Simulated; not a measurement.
(H2Al-mu-OMe)3 (C₃H₁₅Al₃O₃). The state is a singlet with charge 0. Geometry PBE-D4/def2-SVP.

```xyz
24

Al    0.4547    0.8555    1.6202
H    -0.0921    2.0276    2.5645
H     1.7223   -0.0554    1.9701
O     0.6673    1.5473   -0.1084
C     0.0759    2.8227   -0.4513
Al    1.5114    0.5509   -1.4731
H     1.2353    1.3397   -2.8364
H     2.9640    0.0590   -1.0204
O     0.3734   -0.9407   -1.2813
C     0.9136   -2.2582   -1.4945
Al   -1.3548   -0.7007   -0.5901
H    -1.9704    0.5984   -1.2902
H    -2.0713   -2.1359   -0.5813
O    -0.9573   -0.3246    1.2071
C    -1.4930   -1.0996    2.2916
H    -0.3274    3.2906    0.4683
H     0.8443    3.4895   -0.8904
H    -0.7468    2.6729   -1.1791
H     1.1154   -2.4199   -2.5740
H     1.8581   -2.3790   -0.9251
H     0.1790   -3.0156   -1.1552
H    -2.0941   -1.9391    1.8882
H    -2.1392   -0.4655    2.9338
H    -0.6682   -1.5202    2.9070
```

B3LYP takes the VWN-RPA correlation.

(1) Estimate the orbital energies around the gap (eV) with HF/6-31G, PBE-D4/def2-SVP, PBE-D4/def2-TZVP, B3LYP-D4/def2-TZVP, PBE0-D4/def2-TZVP.

Results:

(1) 
```json
{"orbital": "HOMO−9", "HF/6-31G": "-13.97", "PBE-D4/def2-SVP": "-8.65", "PBE-D4/def2-TZVP": "-8.73", "B3LYP-D4/def2-TZVP": "-9.98", "PBE0-D4/def2-TZVP": "-10.21"}
{"orbital": "HOMO−8", "HF/6-31G": "-13.89", "PBE-D4/def2-SVP": "-8.61", "PBE-D4/def2-TZVP": "-8.65", "B3LYP-D4/def2-TZVP": "-9.93", "PBE0-D4/def2-TZVP": "-10.18"}
{"orbital": "HOMO−7", "HF/6-31G": "-13.60", "PBE-D4/def2-SVP": "-8.16", "PBE-D4/def2-TZVP": "-8.22", "B3LYP-D4/def2-TZVP": "-9.53", "PBE0-D4/def2-TZVP": "-9.78"}
{"orbital": "HOMO−6", "HF/6-31G": "-13.13", "PBE-D4/def2-SVP": "-7.80", "PBE-D4/def2-TZVP": "-7.88", "B3LYP-D4/def2-TZVP": "-9.16", "PBE0-D4/def2-TZVP": "-9.41"}
{"orbital": "HOMO−5", "HF/6-31G": "-13.07", "PBE-D4/def2-SVP": "-7.74", "PBE-D4/def2-TZVP": "-7.81", "B3LYP-D4/def2-TZVP": "-9.04", "PBE0-D4/def2-TZVP": "-9.28"}
{"orbital": "HOMO−4", "HF/6-31G": "-12.56", "PBE-D4/def2-SVP": "-7.53", "PBE-D4/def2-TZVP": "-7.61", "B3LYP-D4/def2-TZVP": "-8.85", "PBE0-D4/def2-TZVP": "-9.08"}
{"orbital": "HOMO−3", "HF/6-31G": "-12.49", "PBE-D4/def2-SVP": "-7.41", "PBE-D4/def2-TZVP": "-7.48", "B3LYP-D4/def2-TZVP": "-8.77", "PBE0-D4/def2-TZVP": "-9.00"}
{"orbital": "HOMO−2", "HF/6-31G": "-11.20", "PBE-D4/def2-SVP": "-6.77", "PBE-D4/def2-TZVP": "-6.83", "B3LYP-D4/def2-TZVP": "-7.91", "PBE0-D4/def2-TZVP": "-8.10"}
{"orbital": "HOMO−1", "HF/6-31G": "-11.12", "PBE-D4/def2-SVP": "-6.62", "PBE-D4/def2-TZVP": "-6.71", "B3LYP-D4/def2-TZVP": "-7.82", "PBE0-D4/def2-TZVP": "-8.02"}
{"orbital": "HOMO", "HF/6-31G": "-10.79", "PBE-D4/def2-SVP": "-6.39", "PBE-D4/def2-TZVP": "-6.46", "B3LYP-D4/def2-TZVP": "-7.55", "PBE0-D4/def2-TZVP": "-7.73"}
{"orbital": "LUMO", "HF/6-31G": "3.16", "PBE-D4/def2-SVP": "-0.49", "PBE-D4/def2-TZVP": "-0.78", "B3LYP-D4/def2-TZVP": "-0.15", "PBE0-D4/def2-TZVP": "0.03"}
{"orbital": "LUMO+1", "HF/6-31G": "3.27", "PBE-D4/def2-SVP": "-0.38", "PBE-D4/def2-TZVP": "-0.68", "B3LYP-D4/def2-TZVP": "-0.07", "PBE0-D4/def2-TZVP": "0.12"}
{"orbital": "LUMO+2", "HF/6-31G": "3.86", "PBE-D4/def2-SVP": "-0.01", "PBE-D4/def2-TZVP": "-0.35", "B3LYP-D4/def2-TZVP": "0.38", "PBE0-D4/def2-TZVP": "0.54"}
{"orbital": "LUMO+3", "HF/6-31G": "4.01", "PBE-D4/def2-SVP": "0.58", "PBE-D4/def2-TZVP": "0.23", "B3LYP-D4/def2-TZVP": "0.80", "PBE0-D4/def2-TZVP": "1.00"}
{"orbital": "LUMO+4", "HF/6-31G": "4.11", "PBE-D4/def2-SVP": "0.78", "PBE-D4/def2-TZVP": "0.33", "B3LYP-D4/def2-TZVP": "0.89", "PBE0-D4/def2-TZVP": "1.15"}
{"orbital": "LUMO+5", "HF/6-31G": "4.20", "PBE-D4/def2-SVP": "0.83", "PBE-D4/def2-TZVP": "0.42", "B3LYP-D4/def2-TZVP": "0.99", "PBE0-D4/def2-TZVP": "1.22"}
```

Run times: 5 timed runs behind this (inputs of 24 atoms) took 1.1 to 12 s of wall time each (median 6.5 s), on 4 threads of Arm Neoverse V2. Of these: PBE-D4/def2-SVP single point, 3.2 s; PBE-D4/def2-TZVP single point, 6.5 s; B3LYP-D4/def2-TZVP single point, 12 s; PBE0-D4/def2-TZVP single point, 12 s. Launch command: `dft run in.yaml --threads 4 --pin off --events-out ev --progress --plain --max-ram 6963MiB`. The times give a sense of scale, and aren't a controlled comparison. The hosts were shared, and the program was a development build.
